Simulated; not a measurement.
No+, configuration [Rn] 5f14 7s1.

All-electron calculation, non-relativistic Kohn-Sham, r2SCAN, spin-polarised, spherical densities, point nucleus; open shells are filled with parallel spins first (spin-orbit coupling, left out, can overturn this in heavy ions); meta-GGA in the generalised Kohn-Sham scheme; relativity is left out, which matters for an element this heavy. Program: a radial shooting solver on a logarithmic mesh with Libxc functionals.

Energy parts (eV):
part                       energy
total                  -892394.81
kinetic                 892232.71
electron-nucleus      -2117881.26
Hartree                 347330.61
exchange-correlation    -14076.87

Orbitals (lengths in bohr, moments of r in powers of bohr; r(max) is where P^2 peaks):
[
 {"orbital": "1s up", "occ.": "1", "eigenvalue (eV)": "-124575.7", "r(max)": "0.009841"},
 {"orbital": "1s down", "occ.": "1", "eigenvalue (eV)": "-124575.7", "r(max)": "0.009841"},
 {"orbital": "2s up", "occ.": "1", "eigenvalue (eV)": "-22094.11", "r(max)": "0.05307"},
 {"orbital": "2s down", "occ.": "1", "eigenvalue (eV)": "-22094.11", "r(max)": "0.05307"},
 {"orbital": "2p up", "occ.": "3", "eigenvalue (eV)": "-21443.95", "r(max)": "0.04104"},
 {"orbital": "2p down", "occ.": "3", "eigenvalue (eV)": "-21443.95", "r(max)": "0.04104"},
 {"orbital": "3s down", "occ.": "1", "eigenvalue (eV)": "-5765.317", "r(max)": "0.1425"},
 {"orbital": "3s up", "occ.": "1", "eigenvalue (eV)": "-5765.316", "r(max)": "0.1425"},
 {"orbital": "3p down", "occ.": "3", "eigenvalue (eV)": "-5440.615", "r(max)": "0.1332"},
 {"orbital": "3p up", "occ.": "3", "eigenvalue (eV)": "-5440.615", "r(max)": "0.1332"},
 {"orbital": "3d up", "occ.": "5", "eigenvalue (eV)": "-4834.515", "r(max)": "0.1035"},
 {"orbital": "3d down", "occ.": "5", "eigenvalue (eV)": "-4834.514", "r(max)": "0.1035"},
 {"orbital": "4s up", "occ.": "1", "eigenvalue (eV)": "-1535.676", "r(max)": "0.3063"},
 {"orbital": "4s down", "occ.": "1", "eigenvalue (eV)": "-1535.671", "r(max)": "0.3063"},
 {"orbital": "4p up", "occ.": "3", "eigenvalue (eV)": "-1379.468", "r(max)": "0.3022"},
 {"orbital": "4p down", "occ.": "3", "eigenvalue (eV)": "-1379.463", "r(max)": "0.3022"},
 {"orbital": "4d up", "occ.": "5", "eigenvalue (eV)": "-1087.221", "r(max)": "0.2887"},
 {"orbital": "4d down", "occ.": "5", "eigenvalue (eV)": "-1087.216", "r(max)": "0.2887"},
 {"orbital": "4f up", "occ.": "7", "eigenvalue (eV)": "-679.2145", "r(max)": "0.2405"},
 {"orbital": "4f down", "occ.": "7", "eigenvalue (eV)": "-679.2106", "r(max)": "0.2405"},
 {"orbital": "5s up", "occ.": "1", "eigenvalue (eV)": "-339.3864", "r(max)": "0.6144"},
 {"orbital": "5s down", "occ.": "1", "eigenvalue (eV)": "-339.3768", "r(max)": "0.6144"},
 {"orbital": "5p up", "occ.": "3", "eigenvalue (eV)": "-274.6812", "r(max)": "0.6282"},
 {"orbital": "5p down", "occ.": "3", "eigenvalue (eV)": "-274.6713", "r(max)": "0.6282"},
 {"orbital": "5d up", "occ.": "5", "eigenvalue (eV)": "-159.3899", "r(max)": "0.6604"},
 {"orbital": "5d down", "occ.": "5", "eigenvalue (eV)": "-159.3760", "r(max)": "0.6604"},
 {"orbital": "6s down", "occ.": "1", "eigenvalue (eV)": "-47.7167", "r(max)": "1.334"},
 {"orbital": "6s up", "occ.": "1", "eigenvalue (eV)": "-47.7146", "r(max)": "1.333"},
 {"orbital": "6p up", "occ.": "3", "eigenvalue (eV)": "-30.3139", "r(max)": "1.462"},
 {"orbital": "6p down", "occ.": "3", "eigenvalue (eV)": "-30.3025", "r(max)": "1.463"},
 {"orbital": "5f up", "occ.": "7", "eigenvalue (eV)": "-22.1439", "r(max)": "0.7548"},
 {"orbital": "5f down", "occ.": "7", "eigenvalue (eV)": "-22.1009", "r(max)": "0.7546"},
 {"orbital": "7s up", "occ.": "1", "eigenvalue (eV)": "-8.3554", "r(max)": "3.681"}
]

The highest occupied level is 7s up at -8.355 eV. The electron density at the nucleus is 7.685e+05 e/bohr^3.

Cost: the calculation behind this took 0.53 s on one thread (processor not recorded).
